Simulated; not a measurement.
C₄H₁₀BrGa⁺, that is GaEt2Br with one electron fewer. Charge 1, multiplicity 2. Geometry r2SCAN-D4/def2-SVP, that of the neutral singlet; atoms count from 1.

```xyz
16

Ga    0.108   -0.134    0.013
C    -1.151   -0.243   -1.497
C    -0.889   -1.354   -2.513
H    -1.157    0.752   -1.980
H    -2.157   -0.347   -1.046
H    -1.647   -1.359   -3.313
H     0.098   -1.244   -2.991
H    -0.898   -2.349   -2.039
C     0.284    1.221    1.431
C     1.292    0.913    2.536
H    -0.730    1.381    1.845
H     0.533    2.169    0.918
H     1.342    1.727    3.279
H     1.035   -0.012    3.076
H     2.306    0.768    2.131
Br    1.630   -1.889    0.150
```

Problem. Estimate the Mulliken populations from the PBE0/def2-TZVP orbitals of the program.

Solution. 
```
atom  charge (e)  spin (α − β)
 Ga1        0.54          0.06
  C2       -0.29          0.28
  C3       -0.37          0.02
  H4        0.20          0.00
  H5        0.20          0.01
  H6        0.20          0.04
  H7        0.17          0.00
  H8        0.17          0.00
  C9       -0.29          0.28
 C10       -0.37          0.02
 H11        0.20          0.00
 H12        0.20          0.01
 H13        0.20          0.04
 H14        0.17          0.00
 H15        0.17          0.00
Br16       -0.07          0.24
```
Mulliken values depend strongly on the basis.

Problem. Where does the spin sit?

Solution. Summed by element: Ga 0.06, C 0.59, H 0.11, Br 0.24, of 1 unpaired in all. Largest on single atoms: C9 0.28, C2 0.28, Br16 0.24.

Problem. And the Mayer bond orders between heavy atoms (over 0.3)?

Solution. Ga1–C2 0.86 (1.97 Å); Ga1–C9 0.86 (1.97 Å); Ga1–Br16 1.14 (2.33 Å); C2–C3 1.03 (1.53 Å); C9–C10 1.03 (1.53 Å).
